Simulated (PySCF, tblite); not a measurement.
Isomers of C5H13FSSi, one GFN2-xTB conformer each. Single-point energies are computed at PBE0/pcSseg-1 (PySCF, gas phase, no added dispersion term), electronic only.

```json
{"SMILES": "CSC(C)(C)[SiH2]CF", "GFN2-xTB relative energy (kJ/mol)": "275.7"}
{"SMILES": "CS[Si@@H](F)C(C)(C)C", "GFN2-xTB relative energy (kJ/mol)": "0.0"}
```

Conformers: `[CH3:1][S:2][C:3]([CH3:4])([CH3:5])[SiH2:6][CH2:7][F:8]` with C1–S2–C3–C4 61°, S2–C3–Si6–C7 -159°, C3–Si6–C7–F8 -56°; `[CH3:1][S:2][Si@@H:3]([F:4])[C:5]([CH3:6])([CH3:7])[CH3:8]` with C1–S2–Si3–F4 46°.

Task: What does PBE0/pcSseg-1 give for the same structures?

Result: 
```csv
SMILES,PBE0/pcSseg-1 E (Eh),PBE0/pcSseg-1 (kJ/mol),GFN2-xTB (kJ/mol),point group
CS[Si@@H](F)C(C)(C)C,-985.32090,0.0,0.0,C1
CSC(C)(C)[SiH2]CF,-985.20762,297.4,275.7,C1
```

Both levels put the same isomer lowest. As drawn, the lower has an Si–F bond, which the higher lacks.

Task: Which frontier levels, dipoles and rotational constants go with these structures?

Result: 
```
              SMILES  HOMO (eV, PBE0/pcSseg-1)  LUMO (eV)  dipole (D)       A, B, C (MHz)
CS[Si@@H](F)C(C)(C)C                     -7.03       0.24        0.80  2272, 925.0, 794.0
   CSC(C)(C)[SiH2]CF                     -6.26       0.49        1.08  2313, 823.2, 762.5
```

Task: What happens when harmonic zero-point energies from GFN2-xTB frequencies are added?

Result: 
```json
{"SMILES": "CS[Si@@H](F)C(C)(C)C", "ZPE (kJ/mol)": "448.1", "electronic (kJ/mol)": "0.0", "with ZPE (kJ/mol)": "0.0"}
{"SMILES": "CSC(C)(C)[SiH2]CF", "ZPE (kJ/mol)": "435.2", "electronic (kJ/mol)": "297.4", "with ZPE (kJ/mol)": "284.5"}
```

The zero-point energies span 12.9 kJ/mol. The order is unchanged.

Wall time of the runs with 21 atoms in the input: PBE0/pcSseg-1 NMR shielding in PySCF (2 runs), 77 s each. They ran on one thread of Arm Neoverse N1. Each time covers all that its run computed. The hosts were shared with other jobs.
